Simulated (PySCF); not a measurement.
# Spinor energies of Pu(65+) (plutonium, charge +65)

Start: [Ar] 3d10 4s1; 4s1/2 filled at m_j = +1/2. Calculated with PySCF 2.14 in an uncontracted even-tempered set (15 s from 12 bohr⁻², ratio 2.8; 13 p from 16 bohr⁻², ratio 2.8; 8 d from 29 bohr⁻², ratio 2.8; 4 f from 62 bohr⁻², ratio 3): generalised Hartree-Fock with the X2C-1e Hamiltonian and a Gaussian nucleus; one run each with spin-orbit coupling (SO) switched off, then screened by Boettger's factors.

| spinor shell | electrons | ε, spin-free (eV) | ε, screened SO (eV) | weight of nominal j (screened SO) | rms radius, screened SO (bohr) |
| --- | --- | --- | --- | --- | --- |
| 1s1/2 | 2 | -126805.8 | -126721.1 | 1.000 | 0.0148 |
| 2s1/2 | 2 | -27419.7 | -27394.3 | 1.000 | 0.0597 |
| 2p1/2 | 2 | -23403.4 | -26579.3 | 1.000 | 0.0499 |
| 3s1/2 | 2 | -9888.6 | -9881.5 | 1.000 | 0.151 |
| 3p1/2 | 2 | -8752.7 | -9526.4 | 1.000 | 0.143 |
| 3p3/2 | 4 | -8752.7 | -8475.5 | 1.000 | 0.160 |
| 3d3/2 | 4 | -7818.6 | -7946.1 | 1.000 | 0.138 |
| 3d5/2 | 6 | -7818.6 | -7732.1 | 1.000 | 0.142 |
| 4s1/2 | 1 | -4863.2 | -4861.6 | 1.000 | 0.310 |

Where does 2p3/2 lie, and what is the 2p spin-orbit splitting (screened SO)?

At -22295.8 eV, 4283.5 eV above 2p1/2.

```
   quantity     spin-free   screened SO
E (hartree)  -25761.43615  -25855.00453
        M_J           1/2           1/2
       ⟨J²⟩         0.750         0.750
       ⟨L²⟩         0.000         0.188
       ⟨S²⟩         0.750         0.938
```

Each row is a mean over spinors that exchange with the open shell spreads.

Breit and QED terms are absent; they matter most for the inner s and p1/2 levels.

Densities and radii are taken from the X2C orbitals without a picture-change correction, which distorts them close to the nucleus.

Without spin-orbit coupling the j labels of p, d and f shells carry no meaning; the spin-free column gives the mean over the occupied spinors of each nl shell.
